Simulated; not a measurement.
The gradient vanishes at this geometry of [SH3]+ (point group C3v).

```xyz
4

S      0.0000     0.0000     0.5365
H      1.1458     0.0000    -0.1788
H     -0.5729     0.9923    -0.1788
H     -0.5729    -0.9923    -0.1788
```
Charge +1, spin multiplicity 1.

Question: Minimum or saddle, according to frozen-core MP2/def2-TZVP, restricted?

Answer: Minimum. Harmonic wavenumbers (cm⁻¹): 1071, 1246, 1246, 2679, 2689, 2689.
